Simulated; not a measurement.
Np3+, configuration [Rn] 5f4. All-electron calculation, non-relativistic Kohn-Sham, SCAN, spin-unpolarised, spherical densities, point nucleus; meta-GGA in the generalised Kohn-Sham scheme; relativity is left out, which matters for an element this heavy. Program: a radial shooting solver on a logarithmic mesh with Libxc functionals.

Radial electron density D(r) = 4 pi r^2 rho(r):

r (bohr),D(r) (e/bohr)
0.0014,11.03
0.00163,14.32
0.001913,18.71
0.002245,24.23
0.002634,31.04
0.003067,38.83
0.003599,48.46
0.004223,59.46
0.004956,71.55
0.005769,83.53
0.00677,95.85
0.007945,106.8
0.009324,115.2
0.01085,119.8
0.01274,120.7
0.01495,118.2
0.01754,114.3
0.02058,112.1
0.02396,114.7
0.02812,124.4
0.033,140.7
0.03873,158.7
0.04509,170.8
0.05291,172.8
0.06209,163.9
0.07286,152.0
0.08482,148.1
0.09954,155.9
0.1168,167.2
0.1371,165.8
0.1596,146.5
0.1873,120.8
0.2198,110.3
0.2579,118.7
0.3002,125.9
0.3523,112.0
0.4135,79.75
0.4852,51.40
0.5694,40.28
0.6629,39.65
0.7779,36.95
0.9128,28.28
1.071,18.98
1.247,13.47
1.463,10.50
1.717,8.245
2.015,5.601
2.346,3.145
2.753,1.325
3.231,0.4160
3.792,0.09403
4.414,0.01638
5.18,0.001756
6.079,0.0001200

D(r) has 5 maxima, at r = 0.0122, 0.0500, 0.126, 0.298, 0.663 bohr, and minima at 0.0208, 0.0828, 0.218, 0.617 bohr, inside which lie 1.91, 11.41, 30.85, 62.99 electrons.

Run time: the calculation behind this needed 0.12 s on one thread (processor not recorded).
